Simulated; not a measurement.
Reactions of CH4FGeN, SMILES `N=[C](F)[GeH3]`.

Calculated with an electronic-structure code (gas phase, PBE0-D4/def2-TZVP geometries, no zero-point term in ΔE). CCSD(T)/CBS is the MP2 limit (def2-TZVPP, def2-QZVPP) plus CCSD(T) − MP2 in def2-TZVPP, frozen cores. This one scheme is used for every species. Elements past krypton have def2 core potentials. For Ge, I outer-core shells are correlated without core-valence functions, which leaves a few kJ/mol of doubt a bond. Scalar relativity is left out up to krypton. Each species was taken in one conformer, which may not be the lowest.

```tsv
reaction	CCSD(T)/CBS(def2) (kJ/mol)
`N=[C](F)[GeH3]` + `CSS` → `CS[S][GeH3]` + `N=CF`	?
`N=[C](F)[GeH3]` + H₂S → `N=C(F)S` + GeH₄	?
`N=[C](F)[GeH3]` + `O[SiH3]` → `N=C(F)O[SiH3]` + GeH₄	?
`N=[C](F)[GeH3]` + HI → `[GeH3][I]` + `N=CF`	-101
`N=[C](F)[GeH3]` + `OCS` → `OC[S][GeH3]` + `N=CF`	-68
`N=[C](F)[GeH3]` + `OC#C[SiH3]` → `[SiH3]C#C[O][GeH3]` + `N=CF`	-60
`N=[C](F)[GeH3]` + H₂S → `N=[C](S)[GeH3]` + H–F	-21
`N=[C](F)[GeH3]` → `[GeH2]` + `N=CF`	152
`N=[C](F)[GeH3]` + `S[SiH2]Cl` → `Cl[SiH2][S][GeH3]` + `N=CF`	-67
`N=[C](F)[GeH3]` + `C=C(N)O` → `C=C(N)[O][GeH3]` + `N=CF`	-40
```

Q: Fill in the missing values. (Best estimate.)

A: Computed: `N=[C](F)[GeH3]` + `CSS` → `CS[S][GeH3]` + `N=CF`: -66.2 kJ/mol; `N=[C](F)[GeH3]` + H₂S → `N=C(F)S` + GeH₄: +22.0 kJ/mol; `N=[C](F)[GeH3]` + `O[SiH3]` → `N=C(F)O[SiH3]` + GeH₄: +18.1 kJ/mol.

Largest T1 diagnostic: 0.014, for `N=C(F)S`.

Wall times of runs on species here (2 to 12 atoms): PBE0-D4/def2-TZVPP single point (22 runs), 0.15 to 7.5 s each; PBE0-D4/def2-TZVP relaxation (22 runs), 0.6 to 96 s each; MP2/def2-QZVPP single point (16 runs), 4.3 to 57 s each; PBE0-D4/def2-TZVP vibrational analysis (18 runs), 1.2 s to 3.4 min each. They ran on 2 to 4 threads of various Arm Neoverse and Intel Xeon processors (where recorded). Some hosts were shared with other jobs. The program was a development build.
